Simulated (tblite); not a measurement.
Species: C₃H₁₀OSi₂.
Structure used (GFN2-xTB), in Å, numbered top down from 1:
```
atom  x, y, z in Å
C1     2.9361    0.5981   -0.2949
O2     1.5598    0.4245   -0.3913
Si3    0.6410   -0.5743    0.5029
C4    -1.0695   -0.2480   -0.1739
C5    -2.2494   -0.9078    0.5614
Si6   -2.2974    0.9677    0.5927
H7     3.2282    1.4003   -0.9739
H8     3.2268    0.8655    0.7241
H9     3.4634   -0.3179   -0.5742
H10    0.7559   -0.2459    1.9321
H11    1.0777   -1.9712    0.3441
H12   -1.1310   -0.3386   -1.2531
H13   -1.9900   -1.4568    1.4558
H14   -2.9378   -1.4688   -0.0561
H15   -3.2481    1.6279   -0.2880
H16   -1.9732    1.6542    1.8304
```

Calculated harmonic vibrations of the isolated species, GFN2-xTB (tblite), most abundant isotopes, no scaling. The method is semi-empirical: single wavenumbers can be off by several per cent or more. Modes of hydrogen on silicon can be 10 to 20 % off. One conformer, not necessarily the lowest.

Harmonic wavenumbers (cm⁻¹): 37.9, 82.7, 105.6, 111.2, 162.5, 258.9, 277.1, 419.5, 459.0, 488.4, 537.6, 600.4, 648.1, 731.1, 735.6, 739.1, 760.0, 774.0, 820.3, 839.9, 916.9, 1012.0, 1038.0, 1112.4, 1136.5, 1139.6, 1159.1, 1224.0, 1420.1, 1453.8, 1486.4, 1494.0, 2154.4, 2202.1, 2333.3, 2352.7, 2940.1, 2955.1, 2986.3, 3009.5, 3051.9, 3061.7.

A = 5602, B = 1091, C = 985.7 MHz; mass 118.027 u (most abundant isotopes); point group C1, symmetry number 1.

Problem. What is the zero-point energy?

Solution. ½Σν̃ = 25614 cm⁻¹ = 73.24 kcal/mol.

Problem. What is S at 500 K and 1 bar for an ideal gas of classical rigid rotors and harmonic oscillators?

Solution. Translation 42.81, rotation 29.91, vibration 45.84: S = 118.6 cal/(mol K).

Problem. And Cp and H(500 K) − H(0)?

Solution. Cp = 51.08 cal/(mol K), of which vibrations give 43.13 (their classical limit is 42 R = 83.5); H(500 K) − H(0) = 15.49 kcal/mol without the zero-point energy, 11.51 from vibrations.

Problem. What must be added to the electronic energy to get the Gibbs energy at 500 K and 1 bar?

Solution. ZPE + [H(500 K) − H(0)] − T·S = 73.24 + 15.49 − 59.28 = 29.45 kcal/mol.

Problem. Blend soft modes into free rotors: weight 1/[1 + (100 cm⁻¹/ν̃)⁴] for the oscillator and the rest for a rotor with moment μB/(μ + B), μ = h/(8π²ν), B = 10⁻⁴⁴ kg m². What vibrational entropy results?

Solution. 42.00 cal/(mol K) in place of 45.84, which changes −T·S at 500 K by +1.92 kcal/mol.

Problem. How do the functions run with temperature in this model?

Solution. 
```
T (K)  S (cal/(mol K))  Cp (cal/(mol K))  H − H(0) (kcal/mol)  G − H(0) (kcal/mol)  ln q(vib)
  100             68.7              18.0                 1.30                -5.57       1.85
  200             83.7              26.7                 3.52               -13.22       4.34
  300             96.4              36.1                 6.67               -22.24       6.75
  800            145.8              64.8                33.06               -83.61      18.12
 1000            161.0              70.8                46.66              -114.32      22.16
```

q(vib) and H(0) count from the zero-point level.

Hindered rotation and anharmonicity are outside this model. Other conformers, if any are populated, would add a mixing term that is left out. The structure is chiral; the term R ln 2 for an equal mix with its mirror image is left out.

The GFN2-xTB harmonic vibrations run behind this (16 atoms in its input) needed 1.7 s of wall time on one thread of Intel Xeon at 2.5 GHz. The host was shared with other jobs, which can slow a run.
